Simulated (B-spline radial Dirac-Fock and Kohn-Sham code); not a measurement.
# Fr⁴⁺: input and output of one calculation

ΔSCF core binding energies without Breit or QED terms, calculated with a B-spline atomic structure program. Keys: rel is the Hamiltonian (dirac, or spin-free x2c and nr, where L3 and M5 stand for the whole 2p and 3d shells), method is hf or an exchange,correlation pair (spin-unpolarised, also for the hole states), nuc the nuclear model, radius_factor scales its radius, rmax is the box in bohr, h the logarithmic mesh step, order the B-spline order, points the quadrature points per cell, c_factor scales the speed of light, and damp, ndamp, maxit and tol steer the iteration. The run stops when the commutator error falls below 10·tol·max(1, Z/10), or the numerical noise floor, and the energy has settled to about 1e-8 Ha; the virial ratio is −V/T.

Input (task.json):

```json
{"items": [{"Z": 87, "q": 4, "cfg": [[1, 0, 2], [2, 0, 2], [2, 1, 6], [3, 0, 2], [3, 1, 6], [3, 2, 10], [4, 0, 2], [4, 1, 6], [4, 2, 10], [4, 3, 14], [5, 0, 2], [5, 1, 6], [5, 2, 10], [6, 0, 2], [6, 1, 3]], "A": 223, "rrms": 5.6951, "do": "settings", "holes": ["K", "L3", "M5"],
  "settings": [{"rel": "dirac", "method": "hf", "nuc": "fermi", "radius_factor": 1.0, "rmax": 45.0, "h": 0.3, "order": 8, "points": 10, "c_factor": 1.0, "maxit": 3, "damp": 0.5, "ndamp": 3, "tol": 1e-08}]}]}
```

Command: `python xray2_run.py task.json out`

Ground-state iterations:

```
iter   energy (Ha)        error
   1   -24300.83203816  2.76e+00
   2   -24304.14418634  1.57e-01
   3   -24304.32758956  5.40e-02
```

The ground state had not converged after 3 iterations, with total energy -24304.32759 Ha, virial ratio 1.84062 and highest orbital energy -49.91 eV. ΔSCF binding energies: K (1s) 101782.3 eV, L3 (2p3/2) 15125.2 eV, M5 (3d5/2) 3052.6 eV (not all states converged, so these are not final).

Problem. One setting is unsound. Which, and why?

Solution. maxit ends the run before self-consistency. With the default settings (Dirac Hartree-Fock): The ground state converged in 10 iterations, with total energy -24304.35430 Ha, virial ratio 1.84038 and highest orbital energy -50.56 eV. ΔSCF binding energies: K (1s) 101780.0 eV, L3 (2p3/2) 15123.1 eV, M5 (3d5/2) 3050.6 eV.
